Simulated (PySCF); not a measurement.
The vertical singlet excitations below were computed for one of the candidates. Computed with TDDFT B3LYP/def2-SVPD, vertical, gas phase, core orbitals frozen in the response in PySCF. Geometries: PBE0-D3(BJ)/def2-SVP, one conformer each. Relativistic effects are left out although some hold elements past zinc.

```json
{"state": "S1", "ν̃ (cm⁻¹)": "48520", "f": "0.0008", "main configurations (H = HOMO, L = LUMO)": "H→L (53%), H→L+1 (44%)"}
{"state": "S2", "ν̃ (cm⁻¹)": "49720", "f": "0.020", "main configurations (H = HOMO, L = LUMO)": "H→L+1 (53%), H→L (44%)"}
{"state": "S3", "ν̃ (cm⁻¹)": "51880", "f": "0.015", "main configurations (H = HOMO, L = LUMO)": "H→L+2 (93%)"}
{"state": "S4", "ν̃ (cm⁻¹)": "53730", "f": "0.0019", "main configurations (H = HOMO, L = LUMO)": "H-1→L (49%), H-1→L+1 (44%)"}
{"state": "S5", "ν̃ (cm⁻¹)": "56000", "f": "0.0014", "main configurations (H = HOMO, L = LUMO)": "H→L+3 (90%)"}
{"state": "S6", "ν̃ (cm⁻¹)": "56280", "f": "0.027", "main configurations (H = HOMO, L = LUMO)": "H-1→L (46%), H-1→L+1 (35%), H-1→L+2 (11%)"}
{"state": "S7", "ν̃ (cm⁻¹)": "56450", "f": "0.0020", "main configurations (H = HOMO, L = LUMO)": "H-2→L+1 (44%), H-2→L (42%)"}
{"state": "S8", "ν̃ (cm⁻¹)": "57400", "f": "0.059", "main configurations (H = HOMO, L = LUMO)": "H-1→L+2 (80%), H-1→L+1 (13%)"}
{"state": "S9", "ν̃ (cm⁻¹)": "58160", "f": "0.058", "main configurations (H = HOMO, L = LUMO)": "H→L+5 (68%), H→L+4 (19%)"}
{"state": "S10", "ν̃ (cm⁻¹)": "58770", "f": "0.011", "main configurations (H = HOMO, L = LUMO)": "H→L+4 (74%), H→L+5 (19%)"}
```

Orbital energies (eV): HOMO-3 -8.35, HOMO-2 -7.91, HOMO-1 -7.59, HOMO -6.83, LUMO -0.03, LUMO+1 0.16, LUMO+2 0.35.

Problem. Which structure fits?
A. `C[O][Ge@@H]([PH2])[N](C)C`
B. `C[N+](C)(C)[AlH2-][O][GeH3]`
C. `CCC(=O)NC`

Solution. B. Its S1, at 6.02 eV, is the highest among the candidates; the nearest of the others has S1 at 5.69 eV. S1 is HOMO→LUMO (53%), HOMO→LUMO+1 (44%). Löwdin shares by element: HOMO hydrogen 42% or more, aluminium 25%, oxygen 23%; LUMO aluminium 17%, carbon 16% or more, germanium 12% (atoms not listed hold the other 55%). At the same level the other candidates give, for their lowest levels:
- `CCC(=O)NC`: 5.69 eV (f 0.001); 6.27 eV (f 0.001); 6.34 eV (f 0.006); 6.95 eV (f 0.115); 7.17 eV (f 0.006); T1 5.21 eV; HOMO -7.06, LUMO 0.14 eV
- `C[O][Ge@@H]([PH2])[N](C)C`: 5.16 eV (f 0.009); 5.55 eV (f 0.004); 5.59 eV (f 0.005); 5.98 eV (f 0.012); 6.14 eV (f 0.007); HOMO -6.17, LUMO -0.15 eV

Conformer computed: `[CH3:1][N+:2]([CH3:3])([CH3:4])[AlH2-:5][O:6][GeH3:7]`: C1–N2–Al5–O6 59°, N2–Al5–O6–Ge7 -179°.
Triplets come from the Tamm–Dancoff approximation.

Timing: 3 timed runs behind this (TDDFT B3LYP/def2-SVPD; inputs of 15 to 21 atoms) took 91 s to 14 min of wall time each, on one thread of various Arm Neoverse and Intel Xeon processors. The hosts were shared, so the times are rough.
